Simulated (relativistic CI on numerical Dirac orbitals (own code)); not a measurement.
**What each ingredient does to the levels of Lr27+**

Base calculation: Dirac-Coulomb-Breit CI, orbitals from a KLI potential per configuration, model QED, unscaled Slater integrals.

Configuration list (outside the closed core [Kr] 4d10): 4f14.5s2.5p6.5d8, 4f14.5s2.5p6.5d7.5f, 4f14.5s2.5p5.5d9, 4f14.5s2.5p6.5d7.6s, 4f14.5s2.5p6.5d7.5g, 4f14.5s2.5p5.5d8.5f, 4f14.5s.5p6.5d9, 4f14.5s2.5p6.5d7.6p, 4f14.5s2.5p6.5d6.5f.6s, 4f14.5s2.5p5.5d8.5g, 4f14.5s2.5p6.5d6.6s.6p, 4f14.5s.5p6.5d8.5f, 4f14.5s2.5p6.5d7.6d, 4f14.5s2.5p5.5d8.6s, 4f14.5s2.5p6.5d7.6f, 4f14.5s2.5p6.5d7.7p, 4f14.5s2.5p5.5d8.6d, 4f13.5s2.5p6.5d9, 4f14.5p6.5d9.5f, 4f14.5s2.5p6.5d6.6s2, 4f14.5s2.5p6.5d5.5f.6s2, 4f14.5s2.5p6.5d5.5g.6s2, 4f14.5s2.5p5.5d6.5f.6s2, 4f14.5p6.5d10, 4f14.5p5.5d10.5f, 4f14.5p6.5d9.6s, 4f14.5p5.5d10.6s, 4f14.5p5.5d9.5f.6s. Double excitations out of closed p, d and f shells are left out; levels of such configurations are missing from the list, as are those of other unlisted configurations, and high levels can miss mixing partners. These lack a partner that the ground configuration has and come out too high: 4f14.5s2.5p5.5d8.5g, 4f14.5s2.5p5.5d8.6d.

Variants: (1) only the first 3 configurations; (2) non-relativistic limit. Shifts of the energy above 4f14.5s2.5p6.5d8 3F_4, in cm⁻¹, for the lowest level and the first level of each name with at least 55 % of one term (blank where a level changes its place among those of its configuration and J or its character, or is not in the variant):

| Level | Base | Δ(1) | Δ(2) |
| --- | --- | --- | --- |
| 4f14.5s2.5p6.5d8 3F_4 | 0 | 0 | 0 |
| 4f14.5s2.5p6.5d8 3F_3 | 168194 | -1910 | -168194 |
| 4f14.5s2.5p6.5d8 3P_1 | 197730 | -29 | -168226 |
| 4f14.5s2.5p6.5d8 1G_4 | 201469 | +582 | -161435 |
| 4f14.5s2.5p6.5d8 3F_2 | 353596 | -3249 |  |
| 4f14.5s2.5p5.5d9 3F°_4 | 1268317 | -11173 | -221383 |
| 4f14.5s2.5p6.5d7.5f 5I°_8 | 1346492 | -15334 | -45387 |
| 4f14.5s2.5p6.5d7.5f 3P°_0 | 1349014 | -17267 |  |
| 4f14.5s2.5p6.5d7.6s 5F_5 | 1409491 |  |  |
| 4f14.5s2.5p5.5d9 3P°_0 | 1452059 | -12506 | -374513 |

At this charge energies of transitions that change n are usually good to better than 1 %, and those within a shell (Δn = 0) to a few per cent. Terms inside the open d or f shell come out 10 to 20 % too wide with unscaled integrals.

Ionisation energy from the two ground configurations alone: base 813.83 eV. The NIST ASD value (theoretical) is 814 eV.

LS names give the leading component of a level, which can be under half, so a name can repeat, a term be missing and a line seem to break the LS rules.

Time and hardware: 3 timed runs behind this took 0.45 to 10 s of wall time each, on one thread of Arm Neoverse V1. The hosts were shared with other jobs, which can slow a run.
